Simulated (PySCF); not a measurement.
Isomers of C8H7Br, mass 181.973 u with the commonest isotopes. Theory: PBE0-D3(BJ)/def2-SVP geometry optimisation, gas phase (PySCF 2.14.0). One conformer each, none proved a minimum here; rigid rotors.

Problem. Order these by radius of gyration √(Σ m r²/M), smallest first.
A. `[Br:1][C:2]1=[CH:3]/[CH:4]=[CH:5]\[CH:6]=[CH:7]/[CH:8]=[CH:9]\1` with C2–C3–C4–C5 56°, C4–C5–C6–C7 -55°, C6–C7–C8–C9 55°, Br1–C2–C9–C8 125°
B. `Br[C@]12[C@H]3[C@@H]4C5[C@H]3[C@H]1[C@@H]5[C@@H]42`
C. `[CH2:1]=[CH:2][c:3]1[cH:4][cH:5][c:6]([Br:7])[cH:8][cH:9]1` with C1–C2–C3–C4 180°
D. `C=C1C=CC=C(Br)C=C1`
E. `[CH2:1]=[CH:2][c:3]1[cH:4][cH:5][cH:6][c:7]([Br:8])[cH:9]1` with C1–C2–C3–C4 180° (3-bromostyrene)

Solution. B (1.950 Å), A (2.241 Å), E (2.376 Å), D (2.416 Å), C (2.554 Å).

Problem. Order these by dipole moment, largest first.
A. `[Br:1][C:2]1=[CH:3]/[CH:4]=[CH:5]\[CH:6]=[CH:7]/[CH:8]=[CH:9]\1` with C2–C3–C4–C5 56°, C4–C5–C6–C7 -55°, C6–C7–C8–C9 55°, Br1–C2–C9–C8 125°
B. `[CH2:1]=[CH:2][c:3]1[cH:4][cH:5][cH:6][c:7]([Br:8])[cH:9]1` with C1–C2–C3–C4 180°
C. `C1C=C(C=CC(C=1)=C)Br`
D. `Br[C@]12[C@H]3[C@@H]4C5[C@H]3[C@H]1[C@@H]5[C@@H]42`

Solution. D (2.14 D), A (1.81 D), B (1.61 D), C (1.08 D).

Problem. Order these by rotational constant B, largest first.
A. `Br[C@]12[C@H]3[C@@H]4C5[C@H]3[C@H]1[C@@H]5[C@@H]42`
B. `C=C1C=CC=C(Br)C=C1`
C. `[CH2:1]=[CH:2][c:3]1[cH:4][cH:5][cH:6][c:7]([Br:8])[cH:9]1` with C1–C2–C3–C4 180°
D. `[Br:1][C:2]1=[CH:3]/[CH:4]=[CH:5]\[CH:6]=[CH:7]/[CH:8]=[CH:9]\1` with C2–C3–C4–C5 56°, C4–C5–C6–C7 -55°, C6–C7–C8–C9 55°, Br1–C2–C9–C8 125°
E. `[CH2:1]=[CH:2][c:3]1[cH:4][cH:5][c:6]([Br:7])[cH:8][cH:9]1` with C1–C2–C3–C4 180°

Solution. A (819.0 MHz), D (675.3 MHz), C (642.3 MHz), B (555.7 MHz), E (465.3 MHz).

```
                                            SMILES  point group  Ia (u·Å²)  Ib (u·Å²)  Ic (u·Å²)      κ  μa (D)  μb (D)  μc (D)
                                   C=Cc1cccc(Br)c1           Cs     240.57     786.82    1027.39  -0.81    1.49    0.60    0.00
                                   C=Cc1ccc(Br)cc1           Cs     101.36    1086.08    1187.44  -0.98    1.53    0.09    0.00
Br[C@]12[C@H]3[C@@H]4C5[C@H]3[C@H]1[C@@H]5[C@@H]42          C3v     149.70     617.08     617.09  -1.00    2.14    0.00    0.00
                                C=C1C=CC=C(Br)C=C1           Cs     153.12     909.42    1062.53  -0.94    1.03    0.33    0.00
                              BrC1=C/C=C\C=C/C=C\1           C1     206.13     748.40     872.83  -0.90    1.80    0.02    0.22
```

Time and hardware: 5 timed runs behind this (PBE0-D3(BJ)/def2-SVP geometry optimisation; inputs of 16 atoms) took 83 s to 2.5 min of wall time each (median 1.9 min), on one thread of Arm Neoverse V1 or Arm Neoverse V2 (where recorded). Some hosts were shared, so the times are rough.
